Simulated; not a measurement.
Values are calculated unless marked as measured or tabulated.
Excited configurations of Po2+: one electron is placed in a higher orbital outside [Hg] 6p1. The ground configuration is [Hg] 6p2. Level of theory: Dirac Kohn-Sham, PBE, spin-unpolarised, spherical densities, point nucleus; open shells fill j = l - 1/2 first (a radial shooting solver on a logarithmic mesh with Libxc functionals). Excitation = E - E(ground); binding = E(ion) - E, where the ion is the core of charge +3; n* = 3/sqrt(2 binding) in atomic units, and the quantum defect is n - n*.

\begin{tabular}{lrrrrr}
outer orbital & excitation (eV) & binding (eV) & quantum defect & eigenvalue (eV) & <r> (bohr) \\ \hline
5f5/2 & 18.521 & 9.053 & 1.322 & -6.585 & 4.360 \\
6d3/2 & 14.032 & 13.542 & 2.993 & -10.711 & 3.753 \\
7s1/2 & 13.131 & 14.442 & 4.088 & -12.219 & 4.424 \\
7p1/2 & 15.808 & 11.765 & 3.774 & -9.931 & 5.132 \\
7d3/2 & 19.917 & 7.657 & 3.001 & -6.441 & 7.357 \\
7f5/2 & 23.320 & 4.254 & 1.635 & -3.577 & 12.71 \\
\end{tabular}

The Delta-SCF ionisation energy is 27.574 eV (NIST Atomic Spectra Database: 27 eV, semi-empirical). Self-interaction in the functional shifts the binding energies and quantum defects, so they are the method's values and not measured ones. Spin polarisation and multiplet splitting are left out, so open shells lie too high by an amount that depends on their filling.

Beside tabulated values, note that spin-unpolarised runs miss the spin-polarisation part of the exchange energy of open shells.

Run times: 8 timed runs behind this took 0.25 to 0.29 s of wall time each (median 0.27 s), on one thread (processor not recorded).
